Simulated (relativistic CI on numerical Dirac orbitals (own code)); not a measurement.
# Radial parameters of Ds²⁰⁺

Method of calculation: Dirac-Coulomb-Breit CI, separate exchange-only KLI orbitals for each configuration, model QED, unscaled Slater integrals (own radial code, finite nucleus).

Slater integrals F^k, G^k are unscaled and averaged over j, outside the closed core [Xe] 4f14 5d10 6p6; ζ comes from projecting the Hamiltonian with its Breit term on Σ l·s of the shell.

- 5f4 6s2: F^2(5f,5f) = 156950, F^4(5f,5f) = 106440, F^6(5f,5f) = 79949, ζ(5f) = 15829 cm⁻¹; <r>(5f) = 0.6513, <r^2>(5f) = 0.4835 (bohr units).
- 5f6: F^2(5f,5f) = 155670, F^4(5f,5f) = 105510, F^6(5f,5f) = 79211, ζ(5f) = 15455 cm⁻¹; <r>(5f) = 0.6569, <r^2>(5f) = 0.492 (bohr units).
- 5f5 6s: F^2(5f,5f) = 156310, F^4(5f,5f) = 105980, F^6(5f,5f) = 79580, ζ(5f) = 15641, G^3(5f,6s) = 59493 cm⁻¹; <r>(5f) = 0.6541, <r^2>(5f) = 0.4877, <r>(6s) = 0.8656, <r^2>(6s) = 0.8307 (bohr units).

Averages of the first 9 configurations, taken without configuration mixing, which lowers the lowest level and can move excited configurations by several eV; other configurations of the list can lie among them:

```
Configuration  Parity  States  Average energy above the lowest level (eV)
      5f4 6s2    even    1001                                        20.4
          5f6    even    3003                                        87.9
       5f5 6s     odd    4004                                        52.8
   5f3 6s2 5g     odd    6552                                       214.0
  5f2 6s2 6d2    even    4095                                       328.1
   5f3 6s2 6d     odd    3640                                       171.6
   5f3 6s2 7s     odd     728                                       226.9
    5f4 6s 7s    even    4004                                       256.3
5f2 6s2 6d 7s    even    1820                                       384.8
```

Run time: the calculation behind this needed 1.5 s of wall time on one thread (processor not recorded).
